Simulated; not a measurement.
`FC([SiH3])[TeH]` + CH₄ → `CC(F)[TeH]` + SiH₄ at 298.15 K and 1 bar (formal exchange of groups at a C–Si bond).

Isolated molecules relaxed with PBE0-D4/def2-TZVP; ΔE leaves out vibrations. CCSD(T)/CBS adds triple-zeta CCSD(T) − MP2 to the extrapolated MP2 energy (def2 sets, frozen cores). This one scheme is used for every species. Elements past krypton have def2 core potentials. For Te outer-core shells are correlated without core-valence functions, which leaves a few kJ/mol of doubt a bond.

```json
{"species": "`FC([SiH3])[TeH]`", "CCSD(T)/CBS energy (Eh)": "-697.62294", "H − E (kJ/mol)": "153.3", "S (J/(mol·K))": "349.9"}
{"species": "CH₄", "CCSD(T)/CBS energy (Eh)": "-40.46206", "H − E (kJ/mol)": "127.4", "S (J/(mol·K))": "186.2"}
{"species": "`CC(F)[TeH]`", "CCSD(T)/CBS energy (Eh)": "-446.61300", "H − E (kJ/mol)": "186.1", "S (J/(mol·K))": "334.5"}
{"species": "SiH₄", "CCSD(T)/CBS energy (Eh)": "-291.46306", "H − E (kJ/mol)": "92.1", "S (J/(mol·K))": "204.8"}
```

H − E and S are ideal-gas, rigid-rotor, harmonic terms from PBE0-D4/def2-TZVP, for one conformer and one mirror image of each species. 1 Eh = 2625.50 kJ/mol, R = 8.31446 J/(mol·K).

Problem. By hand: ΔE, ΔH, ΔS and ΔG.

Solution. ΔE = (-446.61300) + (-291.46306) − (-697.62294) − (-40.46206) = 0.00894 Eh = 23.5 kJ/mol. Δ(H − E) = 186.1 + 92.1 − 153.3 − 127.4 = -2.5, so ΔH = 21.0 kJ/mol. ΔS = 334.5 + 204.8 − 349.9 − 186.2 = 3.2 J/(mol·K). ΔG = 21.0 − 298.15 × (3.2)/1000 = 20.0 kJ/mol.

Problem. By hand: the equilibrium constant, and the temperature at which ΔG would vanish if ΔH and ΔS stayed fixed.

Solution. log₁₀ K = −ΔG/(RT ln 10) = -3.5. ΔG = 0 at ΔH/ΔS = 6562 K, far beyond where these terms or the molecules hold.

The number of gas molecules stays the same, so ΔS is small and ΔH decides. A doubt of 5 kJ/mol in ΔE shifts log₁₀ K by 0.9 here. Other conformers and mirror images would add mixing entropy, several J/(mol·K) or more a flexible species. These are equilibria of isolated gas molecules and say nothing of rates. Largest T1 diagnostic: 0.012 (customary marks: 0.02 for closed shells, 0.045 for open ones).

Wall-clock times of runs on species here (5 to 9 atoms): PBE0-D4/def2-TZVP relaxation (4 runs), 0.85 to 33 s each; PBE0-D4/def2-TZVP vibrational analysis (4 runs), 1.7 s to 2.8 min each. They ran on 2 to 4 threads of virtual AMD Turin (where recorded). Some hosts were shared, so the times are rough. The program was a development build.
